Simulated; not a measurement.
Program: an electronic-structure code. Geometries: PBE0-D4/def2-TZVP. ΔE: electronic, gas phase. CBS: MP2 limit from def2 TZ/QZ plus the TZ coupled-cluster correction, frozen cores. This one scheme is used for every species. Functionals use def2-TZVPP. B3LYP here is the variant with VWN-RPA as its local correlation; programs differ in this. One conformer a species, not always the lowest.

`OC(O)(O)O[SiH3]` + H–F → `OC(O)(F)O[SiH3]` + H₂O  (substitution at a C–O bond)

```json
{"level": "PBE-D4", "ΔE (kJ/mol)": "-2.9", "difference from CCSD(T)/CBS": "-3.9"}
{"level": "r2SCAN-D4", "ΔE (kJ/mol)": "-5.8", "difference from CCSD(T)/CBS": "-6.8"}
{"level": "PBE0-D4", "ΔE (kJ/mol)": "-1.9", "difference from CCSD(T)/CBS": "-2.9"}
{"level": "B3LYP-D4", "ΔE (kJ/mol)": "-3.9", "difference from CCSD(T)/CBS": "-4.9"}
{"level": "ωB97X-V", "ΔE (kJ/mol)": "-4.1", "difference from CCSD(T)/CBS": "-5.1"}
{"level": "ωB97M-V", "ΔE (kJ/mol)": "-3.8", "difference from CCSD(T)/CBS": "-4.8"}
{"level": "B2PLYP", "ΔE (kJ/mol)": "-3.9", "difference from CCSD(T)/CBS": "-4.9"}
{"level": "r2SCAN", "ΔE (kJ/mol)": "-6.5", "difference from CCSD(T)/CBS": "-7.5"}
{"level": "B3LYP", "ΔE (kJ/mol)": "-7.7", "difference from CCSD(T)/CBS": "-8.7"}
{"level": "HF/def2-TZVPP", "ΔE (kJ/mol)": "-10.3", "difference from CCSD(T)/CBS": "-11.3"}
{"level": "MP2/def2-TZVPP", "ΔE (kJ/mol)": "4.0", "difference from CCSD(T)/CBS": "3.0"}
{"level": "SCS-MP2/def2-TZVPP", "ΔE (kJ/mol)": "1.0", "difference from CCSD(T)/CBS": "0.0"}
{"level": "CCSD/def2-TZVPP", "ΔE (kJ/mol)": "-0.5", "difference from CCSD(T)/CBS": "-1.5"}
{"level": "CCSD(T)/def2-TZVPP", "ΔE (kJ/mol)": "0.9", "difference from CCSD(T)/CBS": "-0.1"}
{"level": "HF/def2-QZVPP", "ΔE (kJ/mol)": "-11.0", "difference from CCSD(T)/CBS": "-12.0"}
{"level": "SCS-MP2/def2-QZVPP", "ΔE (kJ/mol)": "0.9", "difference from CCSD(T)/CBS": "-0.1"}
{"level": "CCSD(T)/CBS", "ΔE (kJ/mol)": "1.0", "difference from CCSD(T)/CBS": "0"}
```

Largest T1 diagnostic among the species: 0.012.

The D4 term adds +3.8 kJ/mol with B3LYP and +2.1 kJ/mol with PBE0; it sums over pairs of atoms, weighted by their polarisabilities, and B3LYP, whose exchange is more repulsive, gets the larger term. In def2-TZVPP, CCSD(T) changes the Hartree–Fock value by +11.1 kJ/mol (the triples alone add +1.3 kJ/mol) and MP2 changes it by +14.3 kJ/mol.

CCSD(T)/CBS has its own doubt, a few kJ/mol and more with outer-core shells, so smaller differences from it don't rank the levels.

Wall-clock times of runs on species here (2 to 12 atoms): B97M-V/def2-TZVPP single point (2 runs), 0.45 to 0.55 s each on 2 threads; PBE0-D4/def2-TZVP vibrational analysis (2 runs), 0.8 to 1.2 s each on 2 threads; CCSD(T)/def2-QZVPP single point (2 runs), 0.75 to 1.4 s each on 2 threads; wB97X-V/def2-TZVPP single point (4 runs), 0.4 to 7.5 s each on 2 to 4 threads; PBE0-D4/def2-TZVP relaxation (4 runs), 0.76 to 66 s each on 2 to 4 threads; CCSD(T)/def2-TZVPP single point (4 runs), 0.25 s to 5.5 min each on 2 to 4 threads. They ran on Arm Neoverse V2 or Intel Xeon 6975P-C (where recorded). Some hosts were shared, so the times are rough. The program was a development build.
